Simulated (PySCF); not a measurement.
## CH$_{5}$BSi, SMILES `B[C][SiH3]` (charge 0, multiplicity 3)

Calculation: PBE0-D3(BJ)/def2-TZVP run with PySCF.

- highest occupied spin orbital: -6.68 eV
- dipole moment: 0.67 D
- total energy: -355.1343 Ha
- cost: around 60 core-seconds (rough)

Bond lengths (Å): B1–C2 1.497, B1–H4 1.200, B1–H5 1.201, C2–Si3 1.819, Si3–H6 1.488, Si3–H7 1.488, Si3–H8 1.488. Bond angles (°): C2–B1–H4 120.7, C2–B1–H5 120.6, H4–B1–H5 118.7, B1–C2–Si3 179.3, C2–Si3–H6 111.1, C2–Si3–H7 107.9, C2–Si3–H8 110.7, H6–Si3–H7 109.2, H6–Si3–H8 108.7, H7–Si3–H8 109.3.
Charge 0, spin multiplicity 3.
